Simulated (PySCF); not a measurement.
## Identify the compound

Molecular formula: C8H9NSi. Simulated spectra:

$^{1}$H NMR (400 MHz, computed): δ 6.13 (s, 1H), 5.29 (m, 1H), 5.18 (m, 1H), 4.94 (d, 2H), 2.24 (s, 3H), 2.06 (t, 1H).

$^{13}$C{$^{1}$H} NMR (computed): δ 171.9 (C), 158.1 (C), 123.1 (C), 119.9 (CH2), 115.2 (CH), 106.6 (CH), 85.2 (C), 25.5 (CH3).

Averaged over atoms made equivalent by symmetry, fast rotation or ring inversion, no relativistic terms, single conformer, no solvent model. Coordinates at the GFN2-xTB level; shielding tensors at PBE0/pcSseg-1 (GIAO); PySCF 2.14.0 with density-fitted response routines.

δ = σ(ref) − σ, references computed at the same level: $^{1}$H and $^{13}$C vs TMS.

Question: Which of these isomers gave the spectra?
A. C#C[SiH2]/C(=C\C#N)C(=C)C
B. C#C/C(=C\C#N)C(=C)C[SiH3]
C. CC#C/C=C/C(C#N)=C\[SiH3]

Answer: A. 

- The formula gives 6 degrees of unsaturation (no ring in the answer).
- 8 carbon signals for 8 carbons: no two carbons are equivalent.
- Carbon types of the structure: 4 × C, 2 × CH, 1 × CH2, 1 × CH3, leaving 2 H on heteroatoms.
- δC 171.9, 158.1: fully substituted alkene carbon.
- δC 123.1: nitrile carbon; this is the usual window of a C≡N carbon, which has no attached hydrogen.
- δC 119.9: terminal =CH2 carbon; an sp2 carbon of a C=C bond.
- δC 115.2: alkene CH; the olefinic region.
- δC 85.2: alkyne carbon; sp carbons lie upfield of alkene carbons because the cylindrical π system leaves one tensor component strongly shielded.

The others: C#C/C(=C\C#N)C(=C)C[SiH3] has carbons computed at 150.7, 149.6, 122.6, 120.0, 110.6, 105.2, 85.2, 20.9, with a different DEPT pattern; CC#C/C=C/C(C#N)=C\[SiH3] would give 5 signals for carbon-bound and other non-exchanging H, not 6.

Shifts are as computed. Against solution values, carbons near 30 ppm lie about +3 ppm off and those near 130 ppm about +5 ppm. Of 1309 compounds with measured shifts, 239 miss one by over three times the rms of a fit or turn the order of signals round; such compounds aren't used in these exercises. No couplings were computed; multiplicities are counted from neighbouring protons, with m where these are inequivalent, close in shift, in a saturated or five-membered ring or joined by F or P, and br s for small geminal =CH2 splittings.

Cost: 3 timed runs behind this (PBE0/pcSseg-1 NMR shielding; inputs of 19 atoms) took 50 s to 1.9 min of wall time each, on one thread of Arm Neoverse N1 or Arm Neoverse V2. The hosts were shared with other jobs, which can slow a run.
